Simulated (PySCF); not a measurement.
# Ionisation energy of Sg⁶⁸⁺ by level of theory

Sg⁶⁸⁺ [Kr] 4d2 (3F) → Sg⁶⁹⁺ [Kr] 4d1 (2D), as a difference of total energies. All numbers are calculated (PySCF 2.14, scalar relativity by spin-free X2C-1e, in an even-tempered Gaussian basis (17 s from 12 bohr⁻², ratio 2.5; 14 p from 16 bohr⁻², ratio 2.5; 8 d from 16 bohr⁻², ratio 2.5; 4 f from 64 bohr⁻², ratio 2.7; 3 g from 96 bohr⁻², ratio 2.7)). Correlated levels: outer shells: [Ar] 3d10 frozen; virtual orbitals above 40 to 60 times the deepest correlated orbital energy dropped. The calculations carry no spin-orbit coupling.

| method | ionisation energy (eV) |
| --- | --- |
| UHF | 4874.0 |
| LDA | 4875.3 |
| PBE | 4875.8 |
| PBE0 | 4875.8 |
| r2SCAN | 4875.7 |
| B97-3 | 4876.2 |
| revPBE | 4875.9 |
| MP2 (outer shells) | 4873.6 |
| SCS-MP2 (outer shells) | 4873.6 |

Spin-orbit coupling is strong in these open shells (close to jj coupling). The scalar numbers leave it out and a first-order estimate fails, so it can dominate the gap to the real levels.

Breit and QED terms and the two-electron picture change are absent.

For comparison: 4940 ± 50 eV (theoretical estimate listed by NIST; NIST Atomic Spectra Database, ionization energies).
